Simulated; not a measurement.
Isomers of CH5FOSi2, relaxed with PBE0-D4/def2-TZVP; electronic energies, one conformer each and not always the lowest. Functionals use def2-TZVPP; CBS adds triple-zeta CCSD(T) − MP2 to the MP2 limit of def2-TZVPP and def2-QZVPP.

(1) Order them by energy at frozen-core CCSD(T)/CBS, lowest first. (An estimate is asked.)
A. `F[C@H]1O[Si@H]1[SiH3]`
B. `F[Si@@H]1O[C@H]1[SiH3]`
C. `O=C[SiH](F)[SiH3]`
D. `FC1O[SiH2][SiH2]1`
E. `F[SiH]1C[SiH2]O1`
F. `OC1(F)[SiH2][SiH2]1`
G. `O[Si]1(F)C[SiH2]1`
H. `FC1([SiH3])O[SiH2]1`

(2) How do ωB97M-V, r2SCAN-D4, PBE0-D4, MP2/CBS(def2) place them (kJ/mol, against `F[SiH]1C[SiH2]O1`)? (Best estimate.)

Answers

(1) E (0.0 kJ/mol), G (215.3 kJ/mol), B (310.7 kJ/mol), C (359.5 kJ/mol), D (448.4 kJ/mol), A (516.4 kJ/mol), H (533.2 kJ/mol), F (632.3 kJ/mol).

(2) Computed: 
```json
{"isomer": "`FC1O[SiH2][SiH2]1`", "ωB97M-V": "440.1", "r2SCAN-D4": "434.1", "PBE0-D4": "418.2", "MP2/CBS(def2)": "473.2"}
{"isomer": "`F[C@H]1O[Si@H]1[SiH3]`", "ωB97M-V": "509.3", "r2SCAN-D4": "492.8", "PBE0-D4": "482.4", "MP2/CBS(def2)": "542.3"}
{"isomer": "`FC1([SiH3])O[SiH2]1`", "ωB97M-V": "522.9", "r2SCAN-D4": "515.0", "PBE0-D4": "510.6", "MP2/CBS(def2)": "554.2"}
{"isomer": "`O[Si]1(F)C[SiH2]1`", "ωB97M-V": "216.3", "r2SCAN-D4": "205.2", "PBE0-D4": "198.3", "MP2/CBS(def2)": "224.0"}
{"isomer": "`F[Si@@H]1O[C@H]1[SiH3]`", "ωB97M-V": "309.3", "r2SCAN-D4": "304.3", "PBE0-D4": "304.5", "MP2/CBS(def2)": "320.2"}
{"isomer": "`OC1(F)[SiH2][SiH2]1`", "ωB97M-V": "621.8", "r2SCAN-D4": "607.1", "PBE0-D4": "589.8", "MP2/CBS(def2)": "662.2"}
{"isomer": "`O=C[SiH](F)[SiH3]`", "ωB97M-V": "360.8", "r2SCAN-D4": "353.3", "PBE0-D4": "344.9", "MP2/CBS(def2)": "386.8"}
```

Wall-clock times of runs on species here (10 atoms): PBE0-D4/def2-TZVPP single point (8 runs), 2 to 12 s each; wB97M-V/def2-TZVPP single point (8 runs), 7 to 36 s each; PBE0-D4/def2-TZVP relaxation (8 runs), 19 s to 3 min each; PBE0-D4/def2-TZVP vibrational analysis (2 runs), 95 s to 4.6 min each. They ran on 4 threads of various Arm Neoverse and Intel Xeon processors (where recorded). Some hosts were shared, so the times are rough. The program was a development build.
